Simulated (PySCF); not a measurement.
C₃H₅N₃, SMILES C(#N)/N=C\CN. Atoms are numbered in the order given.

```xyz
11

N      2.4544    -0.7118     0.6289
C      1.6270    -0.3755    -0.1206
N      0.7650    -0.0327    -1.0818
C     -0.3987     0.4369    -0.8172
C     -1.0341     0.6297     0.5352
N     -2.2821    -0.1074     0.6763
H     -1.0292     0.6776    -1.6887
H     -1.2349     1.7060     0.6810
H     -0.3300     0.3260     1.3266
H     -2.9907     0.2120     0.0162
H     -2.1413    -1.1047     0.5172
```

Geometry: B3LYP-D3(BJ)/def2-SVP. The structure was generated by enumeration; whether it is a known compound was not checked. Other conformers were not sampled.

Two levels are set side by side: PBE/pcSseg-1 (PySCF) and KT2/pcSseg-1 (PySCF). GIAO shifts against NH3 (¹⁵N), TMS (¹H), TMS (¹³C) at the same level; non-relativistic, no solvent, atoms listed together averaged. Differences are taken from unrounded values.

```tsv
quantity	PBE
δ(¹⁵N) of N1 (ppm)	325.5
δ(¹³C) of C2 (ppm)	119.0
δ(¹⁵N) of N3 (ppm)	318.1
δ(¹³C) of C4 (ppm)	192.3
δ(¹³C) of C5 (ppm)	55.1
δ(¹⁵N) of N6 (ppm)	38.8
δ(¹H) of H7 (ppm)	7.92
```

Q: These are the PBE values. What does KT2 give? (Estimate from the structure and the level; the computed values follow.)

A: 
```
quantity              KT2  PBE minus KT2
------------------  -----  -------------
δ(¹⁵N) of N1 (ppm)  298.6           26.9
δ(¹³C) of C2 (ppm)  112.0            6.9
δ(¹⁵N) of N3 (ppm)  295.4           22.8
δ(¹³C) of C4 (ppm)  180.8           11.6
δ(¹³C) of C5 (ppm)   54.1            1.1
δ(¹⁵N) of N6 (ppm)   36.3            2.4
δ(¹H) of H7 (ppm)    7.66           0.25
```

Rough cost on one machine, each run with all the roots and properties that it gave: KT2 against PBE within a factor of 2.
